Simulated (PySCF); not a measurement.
Compound: Si(OMe)2H2, C2H8O2Si.
Cartesian coordinates in Å at the PBE0-D3(BJ)/def2-SVP level; atoms count from 1:
```
atom  x, y, z in Å
Si1   -0.280    0.031   -0.199
O2    -0.215    0.037    1.449
C3    -1.321    0.017    2.303
H4    -1.954    0.916    2.187
H5    -0.964   -0.009    3.344
H6    -1.958   -0.873    2.143
O7     1.296   -0.024   -0.680
C8     1.745   -0.056   -2.002
H9     1.373   -0.942   -2.549
H10    2.844   -0.098   -2.001
H11    1.443    0.845   -2.569
H12   -0.946    1.272   -0.709
H13   -1.031   -1.167   -0.694
```

The closed-shell ground state was solved at several levels (PySCF, density fitting, gas phase, non-relativistic).

```tsv
level	basis functions	total energy (Eh)	HOMO (eV)	LUMO (eV)	gap (eV)	dipole (D)
KT2/pcSseg-1	132	-527.0150	-6.58	-0.26	6.32	1.43
CAM-B3LYP/def2-SVPD	174	-520.6794	-9.45	1.14	10.59	1.52
```

Question: Estimate the row for PBE0/pcSseg-1, a basis of 132 functions; the other rows only guide the guess.

Answer: Total energy -520.5938 Eh, HOMO -7.97 eV, LUMO 0.79 eV, gap 8.76 eV, dipole 1.60 D.

Question: Over all these levels, which gives the widest orbital gap and which the narrowest?

Answer: CAM-B3LYP/def2-SVPD (range-separated hybrid) has the widest, 10.59 eV, and KT2/pcSseg-1 (GGA) the narrowest, 6.32 eV. Functional and basis both differ between the two, so the spread mixes both effects.

Question: How far do the dipole and the HOMO energy spread over the levels?

Answer: The dipole runs from 1.43 to 1.60 D (mean 1.52 D) and the HOMO from -9.45 to -6.58 eV.

One conformer stands for the species.

Wall times with 13 atoms in the input: KT2/pcSseg-1 NMR shielding, 14 s; PBE0/pcSseg-1 NMR shielding, 15 s; TDDFT CAM-B3LYP/def2-SVPD, 27 s. They ran on one thread of Arm Neoverse V1. This isn't a like-for-like benchmark. The hosts were shared with other jobs.
